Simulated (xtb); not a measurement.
H₃Cl₃HfOSi, charge +1, doublet, at a GFN2-xTB geometry (such geometries of metal compounds can be far from the true shape) (the multiplicity is a formal guess); GFN2-xTB (xtb).

This input is right and runs as meant.

Input for xtb:
```
$ xtb mol.xyz --gfn 2 --chrg 1 --uhf 1 --json

# file mol.xyz
9

Hf     0.33732398     0.18090763     0.14628208
Cl     1.31948758     0.75671990     2.05459739
Cl    -1.27596727    -1.39460530     0.84325737
Cl    -1.08649797     1.80773222    -0.37521080
O      0.51348368    -0.75829073    -1.52770470
Si    -0.55598941    -1.53378537    -2.42032434
H     -1.49348295    -1.96750349    -1.12879155
H      0.00862674    -2.76794381    -2.95969979
H     -1.39586725    -0.63797744    -3.22258802
```

It converges to -22.21744 Eh.

Edit:
```diff
-$ xtb mol.xyz --gfn 2 --chrg 1 --uhf 1 --json
+$ xtb mol.xyz --gfn 2 --uhf 1 --json
+# file .CHRG
+2
+
```

Predict the outcome of the edited job.

A .CHRG file left from another job sets the charge, as no --chrg was typed. The run ends without an error, but with the wrong result: -21.55575 Eh against -22.21744 Eh for the correct input (415.2 kcal/mol). Signs: gap 0.16 eV in place of 2.36 eV; gradient norm 0.058 Eh/bohr in place of 0.000 Eh/bohr.

Edit:
```diff
-Hf     0.33732398     0.18090763     0.14628208
-Cl     1.31948758     0.75671990     2.05459739
-Cl    -1.27596727    -1.39460530     0.84325737
-Cl    -1.08649797     1.80773222    -0.37521080
-O      0.51348368    -0.75829073    -1.52770470
-Si    -0.55598941    -1.53378537    -2.42032434
-H     -1.49348295    -1.96750349    -1.12879155
-H      0.00862674    -2.76794381    -2.95969979
-H     -1.39586725    -0.63797744    -3.22258802
+Hf    0.63744994    0.34186587    0.27643307
+Cl    2.49347015    1.42999336    3.88262636
+Cl   -2.41122868   -2.63542207    1.59352548
+Cl   -2.05318360    3.41611880   -0.70904565
+O     0.97034352   -1.43296180   -2.88694348
+Si   -1.05066771   -2.89843428   -4.57375014
+H    -2.82227375   -3.71804275   -2.13310688
+H     0.01630218   -5.23065573   -5.59302201
+H    -2.63780681   -1.20560264   -6.08980877
```

What happens when this is run?

Coordinates in bohr were typed where the program reads ångström. The run doesn't converge: `-1- scf: Self consistent charge iterator did not converge`.

Edit:
```diff
-$ xtb mol.xyz --gfn 2 --chrg 1 --uhf 1 --json
+$ xtb mol.xyz --gfn 2 --chrg 1 --uhf 1 --alpb tolunee --json
```

Predict the outcome of the edited job.

The solvent name is misspelt. The program stops before any SCF cycle: `-1- solv_model_loadInternalParam: solvent: 'tolunee' is not parametrized`.

Edit:
```diff
-H     -1.49348295    -1.96750349    -1.12879155
+H    -0.97786150   -1.72895852   -1.83913458
```

Predict the outcome of the edited job.

Atom 7 was placed far too close to atom 6. The run ends without an error, but with the wrong result: -20.11371 Eh against -22.21744 Eh for the correct input (2.10 Eh). Signs: gap 2.92 eV in place of 2.36 eV; gradient norm 10.722 Eh/bohr in place of 0.000 Eh/bohr.
